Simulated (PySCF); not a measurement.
Precursor series Ti F-CH3. Isolated molecules, 0 K electronic values unless said otherwise. One relaxed conformer stands for each flexible species; it need not be the lowest.

Level of theory: TPSSh-D3(BJ)/def2-TZVP // BP86-D3(BJ)/def2-SVP run with PySCF. All candidates: neutral, multiplicity 1. 

```json
{
  "HOMO": "-11.38 eV",
  "dipole_moment": "0.01 D",
  "LUMO": "-3.72 eV"
}
```

Identify which member has these values.
A) [Ti(F)4]
B) [Ti(F)(CH3)3]
C) [Ti(CH3)4]
D) [Ti(F)3(CH3)]

A, [Ti(F)4]. The others give [Ti(F)(CH3)3]: -7.13 eV, 1.35 D, -2.36 eV; [Ti(F)3(CH3)]: -8.04 eV, 1.48 D, -3.11 eV; [Ti(CH3)4]: -6.78 eV, 0.01 D, -2.00 eV
